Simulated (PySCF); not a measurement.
One of the candidates below gave these computed data.

All candidates are C4H8F2Si.

| technique | computed result |
| --- | --- |
| 13C NMR | chemical shifts (computed TMS as zero) by class: 89.5 (1 C), 84.1 (1 C), 43.5 (1 C), 17.7 (1 C) ppm [GIAO PBE0/pcSseg-1] |
| Triplet | lowest triplet excitation (Tamm–Dancoff): 6.81 eV [TDA CAM-B3LYP/def2-SVPD] |
| UV, strongest line | among the 10 lowest singlet transitions: S8 at 8.71 eV (142 nm, f = 0.086) [TDDFT CAM-B3LYP/def2-SVPD] |
| Polarisability | 72.6 au [CAM-B3LYP/def2-SVPD] |
| Valence photoelectron | vertical ionisation energy: 10.55 eV [ΔSCF CAM-B3LYP/def2-SVPD] |
| Dipole | 1.82 D [CAM-B3LYP/def2-SVPD] |
| UV, first state | lowest singlet excitation: 7.34 eV (169 nm, f = 0.020) [TDDFT CAM-B3LYP/def2-SVPD] |
| NMR, other nuclei | isotropic shieldings of nuclei other than C and H, by class: 370 (1 F), 427 (1 F), 383 (1 Si) ppm [GIAO PBE0/pcSseg-1] |
| 1H NMR | chemical shifts (computed TMS as zero) by class: 4.81 (1 H), 4.44 (1 H), 4.39 (1 H), 4.18 (1 H), 2.68 (1 H), 1.98 (1 H), 1.49 (1 H), 1.41 (1 H) ppm [GIAO PBE0/pcSseg-1] |
| Rotational structure | rotational constants A, B, C: 3.260, 1.629, 1.166 GHz [PBE0-D3(BJ)/def2-SVP] |

Electronic properties: PySCF, gas phase, density fitting. Levels stand in brackets. The structure is a single PBE0-D3(BJ)/def2-SVP conformer in the gas phase; no vibrational or solvent corrections. Each NMR value is the plain mean over a class of atoms that symmetry, rotation or inversion makes alike.

Question: Which candidate is it?
A. `FC(F)[C@@H]1CC[SiH2]1`
B. `FC(F)C[C@H]1C[SiH2]1`
C. `F[C@@H]1C[SiH2][C@H](F)C1`

Answer: C. It is `F[C@@H]1C[SiH2][C@H](F)C1`. Numbering: `[F:1][C@@H:2]1[CH2:3][SiH2:4][C@H:5]([F:6])[CH2:7]1`. Its formula, C4H8F2Si, gives 1 degree of unsaturation: 1 ring and 0 π bonds in the structure found. 4 carbons fall into 4 classes; from least to most shielded: sp3 C–F carbon [C2] (89.5 ppm), sp3 C–F carbon [C5] (84.1 ppm), ring CH2 carbon [C7] (43.5 ppm), ring sp3 carbon bound to silicon [C3] (17.7 ppm). Hydrogen classes from least to most shielded: 1 H on an sp3 C–F carbon, C5 (4.81 ppm), 1 H on an sp3 C–F carbon, C2 (4.44 ppm), 1 H on an SiH2 silicon, Si4 (4.39 ppm), 1 H on an SiH2 silicon, Si4 (4.18 ppm), 1 H on a ring CH2 carbon, C7 (2.68 ppm), 1 H on a ring CH2 carbon, C7 (1.98 ppm), 1 H on an sp3 carbon bound to silicon, C3 (1.49 ppm), 1 H on an sp3 carbon bound to silicon, C3 (1.41 ppm). The other shieldings belong to: 370 ppm, alkyl fluorine [F1]; 427 ppm, alkyl fluorine [F6]; 383 ppm, SiH2 silicon [Si4]. The first electron is taken from the HOMO, whose largest Löwdin shares are 0.28 on an sp3 C–F carbon, 0.21 on an alkyl fluorine, 0.20 on the SiH2 silicon and 0.09 on the sp3 carbon bound to silicon. The optimised geometry has point group C1 and is an asymmetric top.

The others, at the same levels:
- `FC(F)C[C@H]1C[SiH2]1` fails: its computed 13C shifts are 120.1 (1 C), 40.8 (1 C), 1.4 (1 C), -2.4 (1 C) ppm, 1H shifts are 5.72 (1 H), 2.79 (1 H), 2.66 (1 H), 2.38 (1 H), 0.99 (1 H), 0.81 (1 H), 0.55 (1 H), 0.25 (1 H) ppm and lowest singlet excitation is 6.38 eV (194 nm, f = 0.049) (against 7.34 eV).
- `FC(F)[C@@H]1CC[SiH2]1` fails: its computed 13C shifts are 122.0 (1 C), 31.7 (1 C), 25.0 (1 C), 7.2 (1 C) ppm, 1H shifts are 5.70 (1 H), 4.85 (1 H), 4.67 (1 H), 2.47 (1 H), 2.10 (1 H), 1.93 (1 H), 1.22 (1 H), 0.96 (1 H) ppm and strongest line among the 10 lowest singlet transitions is S7 at 8.49 eV (146 nm, f = 0.103) (against S8 at 8.71 eV).

Each candidate is one conformer, not necessarily the lowest. The conformers computed, where there is a choice (atom-mapped SMILES and torsion angles):
- `[F:1][CH:2]([F:3])[CH2:4][C@H:5]1[CH2:6][SiH2:7]1`: F1–C2–C4–C5 66°, C2–C4–C5–C6 -159°
- `[F:1][CH:2]([F:3])[C@@H:4]1[CH2:5][CH2:6][SiH2:7]1`: F1–C2–C4–C5 176°

The conformers of `F[C@@H]1C[SiH2][C@H](F)C1` aren't listed.

Wall-clock times with 15 atoms in the input: PBE0/pcSseg-1 NMR shielding (3 runs), 31 to 39 s each; PBE0-D3(BJ)/def2-SVP geometry optimisation, 88 s; TDDFT CAM-B3LYP/def2-SVPD (3 runs), 2.5 to 8.1 min each. They ran on one thread of Arm Neoverse N1. This isn't a like-for-like benchmark. The hosts were shared with other jobs, which can slow a run.
